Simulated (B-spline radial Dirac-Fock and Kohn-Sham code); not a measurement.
# X-ray scattering factor of Bk⁶⁷⁺

System: the Bk⁶⁷⁺ ion, configuration [Ar] 3d10 4s2.

The computed values come from a B-spline atomic structure program: Dirac-Fock densities. f₀ is the Fourier transform of the spherical electron density, S the Waller-Hartree incoherent function, and s = sin θ/λ. The electron scattering factor follows from the Mott-Bethe formula f_e = 0.023934 Å⁻¹·(Z − f₀)/s².

```
s (Å⁻¹)      f₀       S  f_e (Å)
      0  30.000   0.000        –
   0.05  29.990   0.011  641.526
    0.1  29.961   0.045  160.452
   0.15  29.911   0.101   71.364
    0.2  29.843   0.178   40.183
   0.25  29.755   0.277   25.751
    0.3  29.648   0.395   17.911
   0.35  29.523   0.533   13.184
    0.4  29.380   0.688   10.115
   0.45  29.219   0.860    8.011
    0.5  29.042   1.047    6.506
    0.6  28.637   1.463    4.545
    0.7  28.172   1.922    3.362
    0.8  27.652   2.415    2.593
    0.9  27.084   2.931    2.066
      1  26.473   3.462    1.688
    1.1  25.827   3.999    1.408
    1.2  25.152   4.538    1.194
    1.4  23.739   5.609    0.895
    1.6  22.282   6.659    0.699
    1.8  20.820   7.687    0.563
      2  19.385   8.693    0.464
    2.5  16.055  11.089    0.310
      3  13.218  13.237    0.223
    3.5  10.913  15.099    0.168
      4   9.111  16.728    0.131
      5   6.759  19.467    0.086
      6   5.530  21.601    0.061
```

f₀ starts at the number of electrons, 30, and has fallen to half at s ≈ 2.69 Å⁻¹. The sum of ⟨r²⟩ over the electrons is 0.5356 bohr². For an ion f_e diverges as s goes to zero, because of the net charge.
